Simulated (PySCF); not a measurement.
A PySCF script (with the pyscf-properties extension) for the NMR shieldings of `C=C([B@@H-]([NH3+])CF)C(F)F`, C4H9BF3N, on a GFN2-xTB geometry:

```python
import basis_set_exchange as bse
import numpy as np
from pyscf import gto, dft
from pyscf.prop import nmr

atoms = """
C     1.141760   -0.127850    1.637639
C     0.886608   -0.102639    0.336957
B    -0.401406    0.549183   -0.384208
N    -1.266471   -0.662245   -1.055358
C    -1.460145    1.227074    0.653804
F    -2.678896    1.448938   -0.005835
C     1.928049   -0.658611   -0.598892
F     1.360211   -1.448946   -1.572795
F     2.844482   -1.459427    0.000219
H     2.046372   -0.549391    2.049000
H     0.448778    0.287750    2.346898
H    -0.093562    1.278701   -1.270739
H    -2.126359   -0.248415   -1.409279
H    -1.493850   -1.352159   -0.344463
H    -0.749019   -1.108046   -1.807854
H    -1.147327    2.200929    1.034497
H    -1.724223    0.595037    1.507985
H     2.476240    0.136435   -1.129233
"""
names = dict.fromkeys(["C", "B", "N", "F", "H"], "pcSseg-1")
basis = {el: gto.basis.parse(bse.get_basis(n, elements=[el], fmt="nwchem")) for el, n in names.items()}
mol = gto.M(atom=atoms, basis=basis, charge=0, verbose=0)
mf = dft.RKS(mol, xc="PBE0")
mf.grids.level = 2
mf.grids.alignment = dft.numint.BLKSIZE   # the property module wants whole blocks of grid points
mf.conv_tol = 1e-9
mf.kernel()

calc = nmr.RKS(mf)   # GIAO
C = mf.mo_coeff
Co = C[:, mf.mo_occ > 0]
resp = mf.gen_response(singlet=True, hermi=2)
def vind(x):   # induced exchange potential for any number of trial vectors
    d = np.einsum("pi,xij,qj->xpq", C, 2 * x.reshape(-1, C.shape[1], Co.shape[1]), Co, optimize=True)
    return np.einsum("xpq,pi,qj->xij", resp(d - d.transpose(0, 2, 1)), C, Co, optimize=True).ravel()
mo1, _ = nmr.rhf.solve_mo1(calc, with_cphf=vind)
sigma = calc.kernel(mo1)
for i, s in enumerate(sigma):   # ppm
    print("%2d %-2s %9.2f" % (i, mol.atom_pure_symbol(i), np.trace(s) / 3))
```

**Question.** What are the results?

**Answer.** 
```
 0 C      60.91
 1 C      26.57
 2 B     120.70
 3 N     220.44
 4 C      99.75
 5 F     471.65
 6 C      59.42
 7 F     313.48
 8 F     314.83
 9 H      25.71
10 H      26.51
11 H      29.13
12 H      27.78
13 H      29.41
14 H      27.65
15 H      26.67
16 H      27.17
17 H      25.03
```

These numbers come from an equivalent density-fitted implementation of the same equations, which agrees with the script to about 0.01 ppm for H and up to a few tenths of a ppm for heavy atoms, so last digits may differ.

Size and cost of the density-fitted run: 198 basis functions, 66 s wall time on 1 thread of an Arm Neoverse N1, shared host; peak memory 0.86 GiB.
